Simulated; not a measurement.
Isolated molecules relaxed with PBE0-D4/def2-TZVP; ΔE leaves out vibrations. CBS: MP2 limit from def2 TZ/QZ plus the TZ coupled-cluster correction, frozen cores. This one scheme is used for every species. Functionals use def2-TZVPP. B3LYP here is the variant with VWN-RPA as its local correlation; programs differ in this. Each species was taken in one conformer, which may not be the lowest.

Reaction (silylene formation by 1,1-elimination): `NC(=S)[SiH2]O` → `NC(O)=S` + `[SiH2]`

```json
{"level": "PBE-D4", "ΔE (eV)": "3.44"}
{"level": "r2SCAN-D4", "ΔE (eV)": "3.65"}
{"level": "B3LYP-D4", "ΔE (eV)": "3.47"}
{"level": "B2PLYP", "ΔE (eV)": "3.48"}
{"level": "PBE", "ΔE (eV)": "3.34"}
{"level": "HF/def2-QZVPP", "ΔE (eV)": "3.23"}
{"level": "SCS-MP2/def2-QZVPP", "ΔE (eV)": "3.66"}
{"level": "CCSD/CBS(def2)", "ΔE (eV)": "3.52"}
```

Question: What does CCSD(T)/CBS give? (Best estimate.)

Answer: the program gave: +3.58 eV. The listed levels differ from it by -0.14, 0.07, -0.11, -0.10, -0.24, -0.35, 0.08, -0.06 eV.

Largest T1 diagnostic among the species: 0.017.

From PBE to PBE0 (25 % exact exchange), in def2-TZVPP and without D4, ΔE moves by +0.08 eV. The D4 term adds +0.16 eV with B3LYP and +0.09 eV with PBE0; it sums over pairs of atoms, weighted by their polarisabilities, and B3LYP, whose exchange is more repulsive, gets the larger term.

CCSD(T)/CBS has its own doubt, a few kJ/mol and more with outer-core shells, so smaller differences from it don't rank the levels.

Wall times of runs on species here (3 to 10 atoms): PBE-D4/def2-TZVPP single point (3 runs), 0.3 to 2.3 s each; r2SCAN-D4/def2-TZVPP single point (3 runs), 0.55 to 4.4 s each; MP2/def2-QZVPP single point (2 runs), 13 to 14 s each; CCSD(T)/def2-TZVPP single point (3 runs), 0.35 to 55 s each. They ran on 2 to 4 threads of Arm Neoverse V1 or Intel Xeon Platinum 8581C (where recorded). Some hosts were shared, and the program was a development build.
